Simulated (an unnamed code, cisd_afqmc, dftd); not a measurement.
Species: CH3AlF2, charge 0, singlet. CH3AlF2 (SMILES [CH3][Al]([F])[F]).
B3LYP-D3(BJ)/def2-TZVP minimum from the unnamed code:
```xyz
7

Al     0.0536     0.0468     0.0008
C     -1.4698    -1.1381    -0.0444
H     -1.2649    -2.0012    -0.6825
H     -2.3608    -0.6365    -0.4230
H     -1.6878    -1.5255     0.9534
F     -0.0160     1.5970    -0.5577
F      1.5088    -0.4433     0.6030
```
Charge 0, spin multiplicity 1.

Quantity: enthalpy of formation at 298 K (by atomisation, with harmonic B3LYP-D3(BJ) thermal terms and the atoms' measured values of the G2/97 table; no spin-orbit terms), in kJ/mol. UHF or UKS for unpaired electrons; spin-orbit terms are left out. Cores are frozen in correlated methods. Rows without X2C or -DK are non-relativistic. The Monte Carlo rows (phaseless AFQMC, CISD trial, step 0.005/hartree) carry one-sigma bars that omit the constraint's bias. Outlying blocks are dropped, and bars are widened where a walk drifts. Over all cases where full CI ran beside it in this data, AFQMC minus full CI had a median of +0.1 mEh and passed +0.4 mEh in a tenth of the cases. CBS(X,Y): correlation extrapolated as X^-3, Hartree-Fock from the larger set. A bracket is a step between two methods taken in the basis named. The functionals are non-relativistic, so their misses hold any scalar relativity. 'core' is core correlation in cc-pwCVTZ (1s frozen past Ne), 'X2C' scalar relativity in cc-pVTZ-DK, both at CCSD(T). Where a partner has so few electrons that a lower coupled-cluster level is exact, that level stands in.

| level | program | enthalpy of formation at 298 K (kJ/mol) |
|---|---|---|
| PBE-D3(BJ)/def2-TZVPD | unnamed code + dftd3 | -856.0 |
| B3LYP-D4/def2-TZVPD | unnamed code + dftd4 | -818.1 |
| PBE0/def2-TZVPD | unnamed code | -797.3 |
| CCSD(T)/CBS(cc-pV(T+d)Z,cc-pV(Q+d)Z) + core + X2C | unnamed code | -855.3 |
| AFQMC/CISD/cc-pV(T+d)Z | cisd_afqmc | -779.1 ± 1.4 |
| CCSD(T)/CBS(cc-pV(T+d)Z,cc-pV(Q+d)Z) + [AFQMC/CISD - CCSD(T)]/cc-pV(T+d)Z + core + X2C | unnamed code + cisd_afqmc | -858.9 ± 1.4 |
